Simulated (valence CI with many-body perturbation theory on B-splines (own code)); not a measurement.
# E1 line list for Og37+

Level of theory: relativistic CI+MBPT: three valence electrons over a frozen Dirac-Fock core [Xe] 4f14 5d10, radial functions for each j: 7 s, 7 p, 7 d, 7 f, 4 g, 2 h, with the one-electron correlation potential Σ1, the two-electron term Σ2, the three-electron term Σ3, Breit, model QED; selected CI, second order for the rest, scaled by the run's own slope (own B-spline code, finite nucleus).

No measured spectrum was set against this ion. As an estimate, large intervals hold to a few tenths of a per cent, small ones and those within an open d or f shell to about a per cent. Excitations out of the core, of the other parity, are not computed and may begin above about 184 eV (a cautious bound); beyond it only levels of the ground parity were kept, without lifetimes. The start configuration was taken from a lighter ion of the sequence.

Lines 101 to 150 of 590 in falling wavelength, among levels below 183.92 eV, chosen from the strongest by gf and those to the six lowest levels. Wavelengths and rates use the calculated energies. Electric multipoles are in the length gauge, E1 and E2 with the static RPA response of the core. Weak lines are less certain than strong ones. Lines between different terms over intervals too small for the method are left out, as are lines whose strength nearly cancels.

Levels are named by their leading jj configuration (3d3/2^4 stands for four electrons in 3d with j = 3/2), which in mixed levels can hold well under half, so a name can repeat and another be missing. Letters in brackets count levels of one name in rising energy.

| λ vac (nm) | Upper | Lower | A (s⁻¹) | log gf | Branch % |
| --- | --- | --- | --- | --- | --- |
| 21.44 | (5f5/2 5f7/2 6p1/2) J=7/2 [a] | (5f5/2 5f7/2 6s) J=7/2 [b] | 2.20e+07 | -2.92 | 0.1 |
| 21.42 | (5f5/2 5f7/2 6p1/2) J=11/2 [a] | (5f5/2 5f7/2 6s) J=9/2 [b] | 3.79e+09 | -0.50 | 16.9 |
| 21.39 | (5f5/2 5f7/2 6p1/2) J=9/2 [a] | (5f5/2 5f7/2 6s) J=9/2 [b] | 3.98e+07 | -2.56 | 0.2 |
| 21.38 | (5f5/2 5f7/2 6p1/2) J=7/2 [b] | (5f5/2 5f7/2 6s) J=5/2 [b] | 4.62e+08 | -1.60 | 1.9 |
| 21.37 | (5f5/2 6s 6p1/2) J=3/2 | (5f5/2 6s^2) J=5/2 | 1.09e+10 | -0.52 | 94.0 |
| 21.36 | (5f7/2^2 6s) J=5/2 | (5f5/2^3) J=3/2 | 6.29e+03 | -6.59 | 0.2 |
| 21.34 | (5f5/2 6s 6p1/2) J=5/2 [b] | (5f5/2 6s^2) J=5/2 | 1.11e+10 | -0.34 | 93.0 |
| 21.31 | (5f7/2^2 6s) J=9/2 | (5f5/2^3) J=9/2 | 2.76e+04 | -5.73 | 1.6 |
| 21.23 | (5f7/2 6s 6p1/2) J=5/2 | (5f7/2 6s^2) J=7/2 | 1.14e+10 | -0.34 | 93.2 |
| 21.22 | (5f5/2^2 6p1/2) J=5/2 | (5f5/2^2 6s) J=5/2 | 9.75e+09 | -0.40 | 43.9 |
| 21.21 | (5f7/2 6s 6p1/2) J=7/2 [b] | (5f7/2 6s^2) J=7/2 | 1.18e+10 | -0.19 | 92.6 |
| 21.21 | (5f5/2 5f7/2 6p1/2) J=5/2 [a] | (5f5/2 5f7/2 6s) J=7/2 [b] | 5.01e+09 | -0.69 | 22.0 |
| 21.20 | (5f5/2 5f7/2 6p1/2) J=1/2 | (5f5/2 5f7/2 6s) J=3/2 [b] | 1.24e+10 | -0.78 | 55.5 |
| 21.20 | (5f7/2^2 6p1/2) J=11/2 | (5f7/2^2 6s) J=11/2 | 6.50e+09 | -0.28 | 27.6 |
| 21.20 | (5f5/2 5f7/2 6p1/2) J=7/2 [a] | (5f5/2 5f7/2 6s) J=5/2 [a] | 5.57e+09 | -0.52 | 24.8 |
| 21.18 | (5f5/2 5f7/2 6p1/2) J=7/2 [a] | (5f5/2 5f7/2 6s) J=9/2 [b] | 5.36e+09 | -0.54 | 23.9 |
| 21.10 | (5f5/2 5f7/2 6p1/2) J=5/2 [b] | (5f5/2 5f7/2 6s) J=3/2 [b] | 3.58e+09 | -0.84 | 15.0 |
| 21.10 | (5f7/2^2 6p1/2) J=7/2 | (5f7/2^2 6s) J=7/2 | 5.49e+09 | -0.53 | 23.2 |
| 21.07 | (5f5/2 5f7/2 6p1/2) J=13/2 | (5f5/2 5f7/2 6s) J=11/2 [b] | 1.24e+10 | 0.06 | 55.2 |
| 21.03 | (5f5/2^2 6p1/2) J=9/2 | (5f5/2^2 6s) J=7/2 | 1.29e+10 | -0.07 | 60.1 |
| 21.01 | (5f5/2 5f7/2 6p1/2) J=3/2 [a] | (5f5/2 5f7/2 6s) J=5/2 [b] | 1.40e+10 | -0.43 | 62.1 |
| 21.00 | (5f5/2 5f7/2 6p1/2) J=3/2 [a] | (5f5/2 5f7/2 6s) J=3/2 [a] | 5.24e+09 | -0.86 | 23.2 |
| 20.98 | (5f5/2 5f7/2 6p1/2) J=9/2 [a] | (5f5/2 5f7/2 6s) J=7/2 [a] | 1.23e+09 | -1.09 | 5.4 |
| 20.97 | (5f5/2 5f7/2 6p1/2) J=5/2 [a] | (5f5/2 5f7/2 6s) J=5/2 [a] | 5.61e+09 | -0.65 | 24.6 |
| 20.97 | (5f7/2^2 6p1/2) J=3/2 | (5f7/2^2 6s) J=3/2 | 3.90e+09 | -0.99 | 16.5 |
| 20.94 | (5f7/2^2 6s) J=3/2 | (5f5/2^3) J=3/2 | 3.68e+04 | -6.01 | 0.5 |
| 20.88 | (5f5/2 5f7/2 6p1/2) J=9/2 [b] | (5f5/2 5f7/2 6s) J=7/2 [b] | 5.74e+09 | -0.43 | 24.1 |
| 20.86 | (5f5/2^2 6p1/2) J=5/2 | (5f5/2^2 6s) J=3/2 | 1.23e+10 | -0.32 | 55.6 |
| 20.85 | (5f5/2^2 6p1/2) J=1/2 | (5f5/2^2 6s) J=1/2 | 2.25e+10 | -0.53 | 99.0 |
| 20.85 | (5f5/2 5f7/2 6p1/2) J=11/2 [a] | (5f5/2 5f7/2 6s) J=9/2 [a] | 8.63e+09 | -0.17 | 38.4 |
| 20.82 | (5f5/2 5f7/2 6p1/2) J=9/2 [a] | (5f5/2 5f7/2 6s) J=9/2 [a] | 7.50e+09 | -0.31 | 32.9 |
| 20.81 | (5f5/2 5f7/2 6p1/2) J=3/2 [b] | (5f5/2 5f7/2 6s) J=1/2 | 8.05e+09 | -0.68 | 33.2 |
| 20.80 | (5f7/2^2 6s) J=11/2 | (5f5/2^3) J=9/2 | 2.47e+03 | -6.72 | 0.1 |
| 20.79 | (5f7/2^2 6p1/2) J=5/2 | (5f7/2^2 6s) J=3/2 | 1.22e+10 | -0.33 | 51.6 |
| 20.78 | (5f7/2^2 6p1/2) J=9/2 | (5f7/2^2 6s) J=7/2 | 1.31e+10 | -0.07 | 55.8 |
| 20.77 | (5f5/2 5f7/2 6p1/2) J=7/2 [a] | (5f5/2 5f7/2 6s) J=7/2 [a] | 8.01e+09 | -0.38 | 35.7 |
| 20.77 | (5f7/2^2 6p1/2) J=13/2 | (5f7/2^2 6s) J=11/2 | 1.30e+10 | 0.07 | 55.2 |
| 20.75 | (5f7/2^2 6s) J=7/2 | (5f5/2^3) J=9/2 | 1.30e+03 | -7.17 | 0.0 |
| 20.75 | (5f5/2 5f7/2 6p1/2) J=13/2 | (5f5/2 5f7/2 6s) J=13/2 | 9.55e+09 | -0.06 | 42.7 |
| 20.74 | (5f5/2 5f7/2 6p1/2) J=11/2 [a] | (5f5/2 5f7/2 6s) J=11/2 [a] | 9.37e+09 | -0.14 | 41.6 |
| 20.71 | (5f5/2 5f7/2 6p1/2) J=9/2 [a] | (5f5/2 5f7/2 6s) J=11/2 [a] | 1.10e+10 | -0.15 | 48.3 |
| 20.71 | (5f5/2 5f7/2 6p1/2) J=11/2 [b] | (5f5/2 5f7/2 6s) J=11/2 [b] | 7.26e+09 | -0.25 | 30.1 |
| 20.70 | (5f7/2^2 6p1/2) J=1/2 | (5f7/2^2 6s) J=1/2 | 2.27e+10 | -0.53 | 98.8 |
| 20.66 | (5f5/2^2 6p1/2) J=3/2 | (5f5/2^2 6s) J=5/2 | 1.88e+10 | -0.32 | 79.8 |
| 20.63 | (5f5/2 5f7/2 6p1/2) J=9/2 [b] | (5f5/2 5f7/2 6s) J=9/2 [b] | 8.49e+09 | -0.27 | 35.7 |
| 20.63 | (5f5/2 5f7/2 6p1/2) J=7/2 [b] | (5f5/2 5f7/2 6s) J=7/2 [b] | 7.15e+09 | -0.44 | 29.6 |
| 20.62 | (5f5/2 5f7/2 6p1/2) J=7/2 [a] | (5f5/2 5f7/2 6s) J=9/2 [a] | 2.54e+09 | -0.89 | 11.3 |
| 20.58 | (5f5/2 5f7/2 6p1/2) J=1/2 | (5f5/2 5f7/2 6s) J=3/2 [a] | 7.25e+09 | -1.04 | 32.4 |
| 20.56 | (5f7/2^2 6p1/2) J=11/2 | (5f7/2^2 6s) J=13/2 | 1.67e+10 | 0.10 | 71.0 |
| 20.56 | (5f5/2 5f7/2 6p1/2) J=5/2 [a] | (5f5/2 5f7/2 6s) J=7/2 [a] | 1.09e+10 | -0.38 | 48.0 |

Run time: the run behind this needed 1.9 min of wall time on one thread of Intel Xeon at 2.3 GHz. The host was shared with other jobs.
